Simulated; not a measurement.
Potential energy curve for Cr(Cp)2, C₁₀H₁₀Cr, triplet. The C2–H21 bond (C2 also carries C, C, Cr; H21 carries nothing else) is varied alone, starting from the PBE0/def2-SVP optimised geometry.

UKS-PBE = unrestricted PBE/def2-SVP run with an electronic-structure code; UKS-B3LYP = unrestricted B3LYP/def2-SVP; UKS-PBE0 = unrestricted PBE0/def2-SVP.

Energies relative to the lowest point of each curve near equilibrium, in kcal/mol; the last columns give the difference from UKS-PBE0:

```json
[
 {"R / Å": "0.89", "UKS-PBE": "25.9", "UKS-B3LYP": "24.5", "UKS-PBE0": "24.9", "UKS-PBE − UKS-PBE0": "1.0", "UKS-B3LYP − UKS-PBE0": "-0.3"},
 {"R / Å": "0.95", "UKS-PBE": "11.5", "UKS-B3LYP": "10.5", "UKS-PBE0": "10.7", "UKS-PBE − UKS-PBE0": "0.8", "UKS-B3LYP − UKS-PBE0": "-0.2"},
 {"R / Å": "1.03", "UKS-PBE": "2.0", "UKS-B3LYP": "1.6", "UKS-PBE0": "1.6", "UKS-PBE − UKS-PBE0": "0.4", "UKS-B3LYP − UKS-PBE0": "0.0"},
 {"R / Å": "1.06", "UKS-PBE": "0.6", "UKS-B3LYP": "0.4", "UKS-PBE0": "0.4", "UKS-PBE − UKS-PBE0": "0.2", "UKS-B3LYP − UKS-PBE0": "0.0"},
 {"R / Å": "1.09", "UKS-PBE": "0.0", "UKS-B3LYP": "0.0", "UKS-PBE0": "0.0", "UKS-PBE − UKS-PBE0": "0.0", "UKS-B3LYP − UKS-PBE0": "0.0"},
 {"R / Å": "1.13", "UKS-PBE": "0.4", "UKS-B3LYP": "0.6", "UKS-PBE0": "0.6", "UKS-PBE − UKS-PBE0": "-0.3", "UKS-B3LYP − UKS-PBE0": "0.0"},
 {"R / Å": "1.17", "UKS-PBE": "1.8", "UKS-B3LYP": "2.3", "UKS-PBE0": "2.3", "UKS-PBE − UKS-PBE0": "-0.5", "UKS-B3LYP − UKS-PBE0": "0.0"},
 {"R / Å": "1.25", "UKS-PBE": "6.9", "UKS-B3LYP": "7.9", "UKS-PBE0": "8.1", "UKS-PBE − UKS-PBE0": "-1.2", "UKS-B3LYP − UKS-PBE0": "-0.2"},
 {"R / Å": "1.32", "UKS-PBE": "13.1", "UKS-B3LYP": "14.5", "UKS-PBE0": "14.8", "UKS-PBE − UKS-PBE0": "-1.7", "UKS-B3LYP − UKS-PBE0": "-0.3"},
 {"R / Å": "1.45", "UKS-PBE": "26.7", "UKS-B3LYP": "28.8", "UKS-PBE0": "29.6", "UKS-PBE − UKS-PBE0": "-2.9", "UKS-B3LYP − UKS-PBE0": "-0.7"},
 {"R / Å": "1.57", "UKS-PBE": "40.0", "UKS-B3LYP": "42.9", "UKS-PBE0": "44.1", "UKS-PBE − UKS-PBE0": "-4.0", "UKS-B3LYP − UKS-PBE0": "-1.2"},
 {"R / Å": "1.80", "UKS-PBE": "64.1", "UKS-B3LYP": "68.5", "UKS-PBE0": "70.8", "UKS-PBE − UKS-PBE0": "-6.7", "UKS-B3LYP − UKS-PBE0": "-2.3"},
 {"R / Å": "2.02", "UKS-PBE": "81.8", "UKS-B3LYP": "88.5", "UKS-PBE0": "91.7", "UKS-PBE − UKS-PBE0": "-10.0", "UKS-B3LYP − UKS-PBE0": "-3.2"},
 {"R / Å": "2.27", "UKS-PBE": "93.5", "UKS-B3LYP": "98.9", "UKS-PBE0": "101.1", "UKS-PBE − UKS-PBE0": "-7.6", "UKS-B3LYP − UKS-PBE0": "-2.2"},
 {"R / Å": "2.65", "UKS-PBE": "101.2", "UKS-B3LYP": "104.0", "UKS-PBE0": "104.8", "UKS-PBE − UKS-PBE0": "-3.6", "UKS-B3LYP − UKS-PBE0": "-0.7"},
 {"R / Å": "3.20", "UKS-PBE": "104.5", "UKS-B3LYP": "107.0", "UKS-PBE0": "106.7", "UKS-PBE − UKS-PBE0": "-2.2", "UKS-B3LYP − UKS-PBE0": "0.3"}
]
```

UKS-PBE is furthest from UKS-PBE0 at 2.02 (-10.0 kcal/mol, below); its mean absolute difference over the points is 2.7 kcal/mol.

UKS-B3LYP is furthest from UKS-PBE0 at 2.02 (-3.2 kcal/mol, below); its mean absolute difference over the points is 0.7 kcal/mol.

The unrestricted determinant behind UKS-PBE is spin-contaminated at 2.02 to 3.20 Å (<S²> up to 3.0, against 2.00 for a pure triplet). The unrestricted determinant behind UKS-B3LYP, UKS-PBE0 is spin-contaminated at 2.02 to 3.20 Å (<S²> up to 3.1, against 2.00 for a pure triplet). The unrestricted solution behind UKS-PBE0 changes between 2.02 and 2.27 Å, which can leave a kink.
